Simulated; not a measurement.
Reactions of `OCC1OCCCO1`.

Isolated molecules relaxed with PBE0-D4/def2-TZVP; ΔE leaves out vibrations. CCSD(T)/CBS adds triple-zeta CCSD(T) − MP2 to the extrapolated MP2 energy (def2 sets, frozen cores). This one scheme is used for every species, atoms too. No spin–orbit coupling; open shells (•) take unrestricted orbitals. Spin–orbit coupling would lower the free atoms: a little for C, O. One conformer a species, not always the lowest. Close contacts that the SMILES don't draw, and that count in the energies: H···Si 1.64 Å in `OC[SiH]1C[SiH2]1`.

| reaction | CCSD/CBS(def2) (kcal/mol) | CCSD(T)/CBS(def2) (kcal/mol) |
| --- | --- | --- |
| `OCC1OCCCO1` + `C1[SiH2][SiH2]1` → `OC[SiH]1C[SiH2]1` + `C1COCOC1` | 7.8 | 6.8 |
| `OCC1OCCCO1` + CH₃OH → `COCO` + `C1COCOC1` | 3.9 | 3.8 |
| `OCC1OCCCO1` → 5 C• + 10 H• + 3 O• | 1728.3 | 1756.7 |
| `OCC1OCCCO1` + H₂ → `CC1OCCCO1` + H₂O | -24.6 | -24.1 |
| `OCC1OCCCO1` + H₂ → `C1COCOC1` + CH₃OH | -9.0 | -7.9 |
| `OCC1OCCCO1` + CH₄ → `CC1OCCCO1` + CH₃OH | 6.5 | 6.6 |

Largest T1 diagnostic: 0.014, for `OC[SiH]1C[SiH2]1`.

Wall-clock times of runs on species here: PBE0-D4/def2-TZVP relaxation (10 runs), 0.15 to 39 s each. They ran on 2 to 4 threads of various AMD EPYC and Arm Neoverse processors (where recorded), plus one NVIDIA H100 GPU for 3 of the runs. Some shared hosts and GPUs; development build.
